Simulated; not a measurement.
Calculated with an electronic-structure code (gas phase, PBE0-D4/def2-TZVP geometries, no zero-point term in ΔE). CCSD(T)/CBS adds triple-zeta CCSD(T) − MP2 to the extrapolated MP2 energy (def2 sets, frozen cores). This one scheme is used for every species. Functionals use def2-TZVPP. B3LYP here is the variant with VWN-RPA as its local correlation; programs differ in this. For Ga outer-core shells are correlated without core-valence functions, which leaves a few kJ/mol of doubt a bond. Scalar relativity is left out up to krypton. One conformer a species, not always the lowest.

Reaction (substitution at a C–C bond): `N#CCC(F)(F)F` + `[OH][GaH2]` → `FC(F)(F)C[O][GaH2]` + `C#N`

`N#CCC(F)(F)F`:

Cartesian coordinates in Å:
```
N -2.300 1.207 -0.483
C -1.294 0.659 -0.548
C -0.024 -0.035 -0.650
C 0.619 -0.282 0.705
F -0.154 -1.035 1.485
F 1.779 -0.922 0.533
F 0.869 0.858 1.345
H -0.167 -1.002 -1.136
H 0.673 0.552 -1.252
```

`[OH][GaH2]`:

Cartesian coordinates in Å:
```
O 1.276 0.010 0.005
Ga -0.499 0.195 0.124
H 1.556 -0.764 -0.486
H -1.386 -0.894 -0.565
H -0.947 1.453 0.922
```

`FC(F)(F)C[O][GaH2]`:

```xyz
11

F    -1.280   -0.948   -1.667
C    -1.112    0.122   -0.890
F    -2.251    0.825   -0.908
F    -0.161    0.882   -1.467
C    -0.728   -0.242    0.530
O     0.484   -0.910    0.559
Ga    2.061   -0.041    0.579
H    -0.733    0.697    1.101
H    -1.525   -0.882    0.924
H     3.268   -0.976    0.300
H     1.977    1.474    0.939
```

`C#N`:

Cartesian coordinates in Å:
```
C 0.020 0.016 -0.003
N -0.857 -0.708 0.140
H 0.837 0.692 -0.137
```

**Question.** Is it downhill or uphill in electronic energy at CCSD(T)/CBS, and by how much? (An estimate is asked.)

**Answer.** Computed: Uphill: ΔE = +56.5 kJ/mol.

**Question.** What do these levels give: B3LYP-D4, r2SCANh-D4, CAM-B3LYP-D4, PBE, BLYP, r2SCAN, PBE0, B3LYP, LC-ωPBE, MP2/def2-SVP, CCSD/def2-SVP, CCSD/def2-TZVPP? (Best estimate.)

**Answer.** The calculation gave: B3LYP-D4 54.0, r2SCANh-D4 60.5, CAM-B3LYP-D4 53.9, PBE 65.4, BLYP 59.7, r2SCAN 61.1, PBE0 65.2, B3LYP 59.7, LC-ωPBE 62.9, MP2/def2-SVP 53.2, CCSD/def2-SVP 44.9, CCSD/def2-TZVPP 55.5 kJ/mol.

Largest T1 diagnostic among the species: 0.015.

Leaving LDA and LC-ωPBE aside and taking each functional with its dispersion term where it has one, the values, not all of them listed here, spread over 11.7 kJ/mol, from BHLYP-D4 to PBE-QIDH. In def2-TZVPP, CCSD(T) changes the Hartree–Fock value by +3.7 kJ/mol (the triples alone add +0.1 kJ/mol) and MP2 changes it by +12.2 kJ/mol.

Wall times of runs on species here (3 to 11 atoms): BHLYP-D4/def2-TZVPP single point (4 runs), 0.35 to 4.7 s each on 2 to 4 threads; PBE0-D4/def2-TZVPP single point (4 runs), 0.3 to 4.5 s each on 2 to 4 threads; B3LYP-D4/def2-TZVPP single point (4 runs), 0.35 to 9.1 s each on 2 to 4 threads; r2SCANh-D4/def2-TZVPP single point (4 runs), 0.65 to 7.5 s each on 2 to 4 threads; CCSD(T)/def2-TZVPP single point (4 runs), 0.6 to 14 s each on 2 threads, plus one NVIDIA H100 GPU for 2 of the runs; PBE0-D4/def2-TZVP vibrational analysis (4 runs), 3.6 s to 4.6 min each on 2 to 4 threads, plus one NVIDIA H100 GPU for one of the runs. They ran on AMD EPYC 7R13 or Arm Neoverse V2 (where recorded). Some hosts and some GPUs were shared, so the times are rough. The program was a development build.
